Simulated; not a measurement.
# Ligand exchange: C2H3Cl + GeH3(SH) → C2H4S + GeH3Cl

Species: C2H3Cl `C=CCl`, singlet; GeH3(SH), singlet; C2H4S `C=CS`, singlet; GeH3Cl (chlorogermane) `[Cl][GeH3]`, singlet. The partners trade Cl for SH: C–Cl and Ge–SH bonds give way to C–SH and Ge–Cl.

Shapes, held fixed at every level: PBE0-D4/def2-TZVP. Flexible molecules stand in one conformer, not always the lowest. Programs: an electronic-structure code. Electronic energies: no zero-point or thermal term.

```
              level                    kind  ΔE (kJ/mol)  less CCSD(T)/def2-TZVPP core time (sum over the molecules)
B3LYP-D4/def2-TZVPP           global hybrid        -42.9                     -2.5                               14 s
 PBE0-D4/def2-TZVPP           global hybrid        -40.8                     -0.4                               10 s
 wB97X-V/def2-TZVPP  range-separated hybrid        -42.4                     -2.0                               26 s
  B2PLYP/def2-TZVPP           double hybrid        -43.0                     -2.6                               17 s
     MP2/def2-TZVPP     perturbation theory        -42.2                     -1.8                                  –
    CCSD/def2-TZVPP   coupled cluster or CI        -41.5                     -1.1                                  –
 CCSD(T)/def2-TZVPP   coupled cluster or CI        -40.4                      0.0                               74 s
```

The highest level, CCSD(T)/def2-TZVPP, gives ΔE = -40.4 kJ/mol; the levels span -43.0 to -40.4. The column of differences is taken from that level and isn't an error. No measured value is set beside it here. Relativity is left out for Ge unless named. Correlated rows may include outer-core shells of Ge, which these sets cover unevenly. Core time is wall time times threads, on shared x86 and Arm servers, and rough.

Cost: 23 timed runs behind this (inputs of 5 to 7 atoms) took 0.6 to 33 s of wall time each (median 2.2 s), on 2 to 4 threads of AMD EPYC 7R13 or Intel Xeon Platinum 8488C (where recorded). Among them: PBE0-D4/def2-TZVPP single point (4 runs, 5 to 7 atoms), 0.6 to 1.6 s each; PBE0-D4/def2-TZVP vibrational analysis (3 runs, 5 to 6 atoms), 14 to 33 s each. Each time covers all that its run computed. Some hosts were shared, so the times are rough. The program was a development build.
